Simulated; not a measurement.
Isolated molecules relaxed with PBE0-D4/def2-TZVP; ΔE leaves out vibrations. CBS: MP2 limit from def2 TZ/QZ plus the TZ coupled-cluster correction, frozen cores. DFT in def2-TZVPP. For Ga outer-core shells are correlated without core-valence functions, which leaves a few kJ/mol of doubt a bond. Scalar relativity is left out up to krypton. Each species was taken in one conformer, which may not be the lowest.

Consider the formal exchange of groups at a Ga–C bond: `C#[C][GaH][SH]` + `OC(F)(F)F` → `[OH][GaH][SH]` + `C#CC(F)(F)F`.

Problem. Is it downhill or uphill in electronic energy at CCSD(T)/CBS, and by how much? (An estimate is asked.)

Solution. The calculation gave: Nearly level: ΔE = -0.1 kJ/mol.

Problem. What do these levels give: r2SCAN-D4, PBE0-D4, r2SCANh-D4, CAM-B3LYP-D4, PBE, BLYP, RPA@PBE/def2-TZVPP, HF/def2-SVP, CCSD/def2-SVP, MP2/def2-TZVPP, CCSD(T)/def2-TZVPP, HF/def2-QZVPP? (An estimate is asked.)

Solution. The calculation gave: r2SCAN-D4 0.5, PBE0-D4 4.7, r2SCANh-D4 3.8, CAM-B3LYP-D4 -1.8, PBE -6.6, BLYP -14.4, RPA@PBE/def2-TZVPP 3.0, HF/def2-SVP 30.8, CCSD/def2-SVP 12.2, MP2/def2-TZVPP -1.1, CCSD(T)/def2-TZVPP 3.3, HF/def2-QZVPP 17.9 kJ/mol.

Problem. What do rigid-rotor, harmonic-oscillator terms from PBE0-D4/def2-TZVP frequencies (298.15 K, 1 bar) make of the CCSD(T)/CBS value? (An estimate is asked.)

Solution. Computed: ΔZPE = -1.8 kJ/mol, ΔH = -2.1 kJ/mol, ΔS = -13 J/(mol·K), ΔG = +1.8 kJ/mol.

Largest T1 diagnostic among the species: 0.014.

At CCSD(T), def2-SVP lies +12.1 kJ/mol from the extrapolated value and def2-TZVPP +3.4 kJ/mol. From PBE to PBE0 (25 % exact exchange), in def2-TZVPP and without D4, ΔE moves by +10.8 kJ/mol.

Wall-clock times of runs on species here (6 to 7 atoms): PBE0-D4/def2-TZVPP single point (4 runs), 1.2 to 3.5 s each; CCSD(T)/def2-SVP single point (4 runs), 2.2 to 4.8 s each; MP2/def2-QZVPP single point (4 runs), 8 to 24 s each; PBE0-D4/def2-TZVP vibrational analysis (4 runs), 51 s to 2.4 min each. They ran on 2 to 4 threads of Arm Neoverse V1 or Arm Neoverse V2 (where recorded). Some hosts were shared, so the times are rough. The program was a development build.
